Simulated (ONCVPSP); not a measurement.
**Configuration tests for lawrencium (ONCV)**

ONCVPSP 4.0.1 input, shortened (lines: element, Z, core and valence counts, functional; n l f; lmax; l rc ep ncon nbas qcut; lloc lpopt rc5 dvloc0; l nproj debl; icmod fcfact rcfact), LDA (Perdew-Wang 92), scalar-relativistic:

```
  Lr 103.00   13    5  -001012      upf
    1    0    2.00
    2    0    2.00
    2    1    6.00
    3    0    2.00
    3    1    6.00
    3    2   10.00
    4    0    2.00
    4    1    6.00
    4    2   10.00
    4    3   14.00
    5    0    2.00
    5    1    6.00
    5    2   10.00
    5    3   14.00
    6    0    2.00
    6    1    6.00
    7    0    2.00
    7    1    1.00
    3
    0    2.10    0.00    4    8    4.40
    1    1.95    0.00    4    7    6.50
    2    1.60    0.11    4    8    6.70
    3    0.80    0.00    4    8   15.00
    4    5    0.70    0.00
    0    3    0.70
    1    2    1.70
    2    2    2.50
    3    1    1.30
    3    3.75    1.05
```

In the d channel the program set the typed energies aside and used 0.050, 2.550 Ha.

Energies are relative to the spin-unpolarised reference configuration 5f14 6s2 6p6 7s2 7p1; without spin polarisation the order of configurations can differ from experiment. Not all tests gave a result: 1 of 4 tests not solved or not reliable.

| valence configuration | charge | ΔE all-electron (eV) | error AE − PS (meV) |
| --- | --- | --- | --- |
| 5f14 6s2 6p6 7s2 7p0 | +1 | 3.981 | -2.7 |
| 5f14 6s2 6p6 7s1 7p0 | +2 | 19.148 | -12 |
| 5f14 6s2 6p5 7s2 7p1 | +1 | 38.003 | -86 |

Note: ghosts flagged at negative energy: s at -762.0 eV, p at -569.4 eV, d at -148.0 eV; GHOST(+) flagged for s at 127.5 eV. A true bound ghost makes a file unfit for plane-wave use.

The ONCVPSP run behind this took 7.5 s of wall time on one thread (processor not recorded).
